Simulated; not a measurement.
The numbers below are computed, except where a source is named.
Polarisability of the nobelium ion No3+, [Rn] 5f13, at imaginary frequency. Level of theory: scalar-relativistic Kohn-Sham, LDA (Slater exchange, Perdew-Wang correlation), spin-unpolarised, spherical densities, finite nucleus; Fermi nuclear charge, rms radius 5.9 fm (estimated from 0.836 A^(1/3) + 0.57 fm) (a radial shooting solver on a logarithmic mesh with Libxc functionals). Response by self-consistent Sternheimer equations with the Hartree and adiabatic LDA kernel, the relativistic mass of each level held fixed and spin-orbit coupling left out.

w (hartree),alpha1(iw) (bohr^3)
0.00266,6.245
0.0143,6.243
0.0360,6.237
0.0697,6.216
0.118,6.163
0.186,6.052
0.280,5.844
0.413,5.494
0.605,4.963
0.892,4.223
1.35,3.276
2.12,2.218
3.59,1.238
6.94,0.5063
17.5,0.1167

Static values: alpha1 = 6.245 bohr^3 (0.9254 angstrom^3; uncoupled 13.76). C6 = 43.21, triple-dipole C9 = 183.8 atomic units. One-pole (London) frequency 4 C6 / (3 alpha1^2) = 1.477 hartree, against 1.359 for minus the highest occupied eigenvalue.

Timing: the run behind this took 2.3 s (wall time) on one thread (processor not recorded).
